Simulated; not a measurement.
Basis sets compared for Ir2(CO)8 bridged (Ir2C8O8). Charge 0, multiplicity 1. Geometry PBE-D4/def2-SVP. The program on 2 threads of AMD EPYC 7R13 on a shared host and a share (18 GiB) of an NVIDIA H100 80GB HBM3; times are rough, and most runs start from earlier orbitals.

```xyz
18

C     1.0476    0.4813    2.5454
C     2.7753   -0.0259    0.3242
C     1.2109    2.6872    0.3285
C    -1.1194    0.8699    0.7073
C    -0.1737   -2.3952   -1.4289
C    -2.3564   -0.1791   -1.7918
C    -1.9010   -1.8883    0.7927
C     0.5483    0.3806   -1.4369
Ir    1.0083    0.7846    0.6051
Ir   -0.9911   -0.8219   -0.5834
O     1.0807    0.3472    3.6925
O     3.8322   -0.4608    0.1549
O     1.3925    3.8231    0.2108
O    -1.9519    1.4788    1.2847
O     0.2758   -3.3178   -1.9595
O    -3.1996    0.1333   -2.5188
O    -2.4750   -2.5106    1.5788
O     0.9963    0.6137   -2.5057
```

In the def2 sets Ir takes a core potential; there is no spin–orbit coupling. Single mean-field runs in def2-TZVP are fitted with def2-universal-jkfit. Another isomer (singlet) lies 0.24 eV lower at PBE0-D4/def2-TZVP; other spin states weren't run for this one.

Binding counts from free atoms (C triplet, Ir quartet, O triplet) in the same basis, without a counterpoise term.

| level | functions | energy (Eh) | HOMO (eV) | LUMO (eV) | binding per atom (eV) | wall time |
| --- | --- | --- | --- | --- | --- | --- |
| PBE-D4/def2-SVP | 288 | -1114.1069 | -5.82 | -3.03 | 6.42 | 3.6 s |
| PBE0-D4/def2-SVP | 288 | -1113.8903 | -6.89 | -2.17 | 5.99 | 2.7 s |

**Question.** Estimate the rows for PBE-D4/def2-TZVP (with forces), PBE0-D4/def2-TZVP.

**Answer.** 
```json
{"level": "PBE-D4/def2-TZVP (with forces)", "functions": "576", "energy (Eh)": "-1115.1984", "HOMO (eV)": "-5.99", "LUMO (eV)": "-3.20", "binding per atom (eV)": "6.36", "wall time": "4.3 s"}
{"level": "PBE0-D4/def2-TZVP", "functions": "576", "energy (Eh)": "-1114.9867", "HOMO (eV)": "-6.99", "LUMO (eV)": "-2.28", "binding per atom (eV)": "5.95", "wall time": "3.8 s"}
```
